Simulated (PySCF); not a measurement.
Members of one series of related molecules.

All values: PBE0/pcSseg-1 (PySCF) at GFN2-xTB geometries, gas phase, one conformer each.

Question: Rank by HOMO–LUMO gap, highest first.
A. `C#C[C@@H]1C[C@H](C=O)C[SiH2]1`
B. `N#CC[C@@H]1C[C@H](C=O)C[SiH2]1`
C. `C1[C@H](C=O)C[SiH2][C@@H]1C1CC1`

Answer: C (6.73 eV), B (6.59 eV), A (6.43 eV).

Question: Rank by the lowest Hirshfeld charge on any atom, highest value first.
A. `N#CC[C@@H]1C[C@H](C=O)C[SiH2]1`
B. `O=C[C@@H]1C[SiH2][C@@H](C(F)F)C1`
C. `O=C[C@@H]1C[SiH2]CC1`
D. `O=C[C@@H]1C[SiH2][C@H](C2CC2)C1`

Answer: B (-0.174 e), C (-0.184 e), D (-0.217 e), A (-0.231 e).

Question: Rank by HOMO energy, lowest first.
A. `C=CC[C@@H]1C[C@@H](C=O)C[SiH2]1`
B. `O=C[C@@H]1C[SiH2][C@@H](C(F)F)C1`
C. `C#C[C@@H]1C[C@H](C=O)C[SiH2]1`

Answer: B (-7.75 eV), A (-7.42 eV), C (-7.17 eV).

All values together:

```tsv
SMILES	change	formula	μ (D)	HOMO (eV)	LUMO (eV)	lowest IAO charge (e)	highest IAO charge (e)	lowest Hirshfeld charge (e)	highest Hirshfeld charge (e)
O=C[C@H]1CC[SiH2]C1	parent	C5H10OSi	2.61	-7.43	-0.82	-0.547 (C)	+0.746 (Si)	-0.184 (O)	+0.327 (Si)
O=C[C@@H]1C[SiH2][C@H](C2CC2)C1	H on C replaced by cPr	C8H14OSi	2.71	-7.31	-0.58	-0.547 (C)	+0.734 (Si)	-0.217 (O)	+0.342 (Si)
O=C[C@@H]1C[SiH2][C@@H](C(F)F)C1	H on C replaced by CHF2	C6H10F2OSi	4.00	-7.75	-1.18	-0.542 (C)	+0.751 (Si)	-0.174 (O)	+0.325 (Si)
C=CC[C@@H]1C[C@@H](C=O)C[SiH2]1	H on C replaced by allyl	C8H14OSi	2.72	-7.42	-0.87	-0.538 (C)	+0.726 (Si)	-0.182 (O)	+0.319 (Si)
N#CC[C@@H]1C[C@H](C=O)C[SiH2]1	H on C replaced by CH2CN	C7H11NOSi	5.02	-7.48	-0.89	-0.538 (C)	+0.736 (Si)	-0.231 (N)	+0.354 (Si)
C#C[C@@H]1C[C@H](C=O)C[SiH2]1	H on C replaced by ethynyl	C7H10OSi	2.79	-7.17	-0.74	-0.543 (C)	+0.759 (Si)	-0.192 (O)	+0.344 (Si)
```

Conformers: `[O:1]=[CH:2][C@H:3]1[CH2:4][CH2:5][SiH2:6][CH2:7]1` with O1–C2–C3–C4 -89°, C2–C3–C4–C5 66°, C3–C4–C5–Si6 33°, C4–C5–Si6–C7 -7°, C5–Si6–C7–C3 -20°; `[O:1]=[CH:2][C@@H:3]1[CH2:4][SiH2:5][C@H:6]([CH:7]2[CH2:8][CH2:9]2)[CH2:10]1` with O1–C2–C3–C4 3°, Si5–C6–C7–C8 156°, C2–C3–C4–Si5 -156°, C3–C4–Si5–C6 10°, C4–Si5–C6–C7 140°, C6–C7–C8–C9 -109°; `[O:1]=[CH:2][C@@H:3]1[CH2:4][SiH2:5][C@@H:6]([CH:7]([F:8])[F:9])[CH2:10]1` with O1–C2–C3–C4 30°, Si5–C6–C7–F8 -59°, C2–C3–C4–Si5 -70°, C3–C4–Si5–C6 -22°, C4–Si5–C6–C7 -127°, Si5–C6–C10–C3 32°; `[CH2:1]=[CH:2][CH2:3][C@@H:4]1[CH2:5][C@@H:6]([CH:7]=[O:8])[CH2:9][SiH2:10]1` with C1–C2–C3–C4 120°, C2–C3–C4–C5 -175°, C5–C6–C7–O8 88°, C3–C4–C5–C6 -158°, C4–C5–C6–C7 -65°, C5–C6–C9–Si10 -43°, C6–C9–Si10–C4 20°; `[N:1]#[C:2][CH2:3][C@@H:4]1[CH2:5][C@H:6]([CH:7]=[O:8])[CH2:9][SiH2:10]1` with C2–C3–C4–C5 -62°, C5–C6–C7–O8 130°, C3–C4–C5–C6 -164°, C4–C5–C6–C7 171°, C5–C6–C9–Si10 -38°, C6–C9–Si10–C4 13°; `[CH:1]#[C:2][C@@H:3]1[CH2:4][C@H:5]([CH:6]=[O:7])[CH2:8][SiH2:9]1` with C4–C5–C6–O7 -108°, C2–C3–C4–C5 -88°, C3–C4–C5–C6 66°, C4–C5–C8–Si9 45°, C5–C8–Si9–C3 -22°.

Question: Give the shifts from the parent, `O=C[C@H]1CC[SiH2]C1`.

Answer: 
| SMILES | change in μ (D) | change in HOMO (eV) | change in LUMO (eV) |
| --- | --- | --- | --- |
| O=C[C@@H]1C[SiH2][C@H](C2CC2)C1 | +0.10 | +0.12 | +0.24 |
| O=C[C@@H]1C[SiH2][C@@H](C(F)F)C1 | +1.39 | -0.32 | -0.36 |
| C=CC[C@@H]1C[C@@H](C=O)C[SiH2]1 | +0.11 | +0.01 | -0.05 |
| N#CC[C@@H]1C[C@H](C=O)C[SiH2]1 | +2.41 | -0.05 | -0.07 |
| C#C[C@@H]1C[C@H](C=O)C[SiH2]1 | +0.18 | +0.26 | +0.08 |

Run times: 6 timed runs behind this (PBE0/pcSseg-1 NMR shielding; inputs of 17 to 24 atoms) needed 42 to 71 s of wall time each (median 55 s), on one thread of Arm Neoverse N1 or Arm Neoverse V2. The hosts were shared with other jobs.
